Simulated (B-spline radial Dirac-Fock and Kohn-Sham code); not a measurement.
What relativity does to the binding energies of Db³⁶⁺

System: dubnium as Db³⁶⁺, [Xe] 4f14 5d1 (predicted ground configuration).

Both columns are ΔSCF binding energies of the configuration average from a radial B-spline solver: non-relativistic Hartree-Fock with a point nucleus, and Dirac-Fock with a finite nucleus and the Coulomb interaction alone, averaged over the two j levels with weights 2j+1.

```
shell  Hartree-Fock (eV)  Dirac-Fock (eV)  shift (eV)  shift (%)
   1s           134075.3         163122.9   +29047.59     +21.67
   2s            25023.1          33275.2    +8252.08     +32.98
   2p            24323.3          27216.1    +2892.79     +11.89
   3s             7505.4           9688.0    +2182.59     +29.08
   3p             7155.9           8007.9     +852.05     +11.91
   3d             6510.2           6487.9      -22.32      -0.34
   4s             2869.6           3515.2     +645.64     +22.50
   4p             2698.7           2948.7     +250.00      +9.26
   4d             2380.4           2377.2       -3.13      -0.13
   4f             1939.7           1878.7      -60.94      -3.14
   5s             1411.4           1627.3     +215.83     +15.29
   5p             1326.3           1409.9      +83.59      +6.30
   5d             1189.8           1190.8       +0.98      +0.08
```

Relativity binds 1s, 2s, 2p, 3s, 3p, 4s, 4p, 5s, 5p, 5d more strongly, among those listed most of all 2s in relative terms, and 3d, 4d, 4f more weakly, because the contracted s and p shells screen the nucleus better.

Values without a named source are computed, but for edge energies of neutral atoms, which are taken from tables.
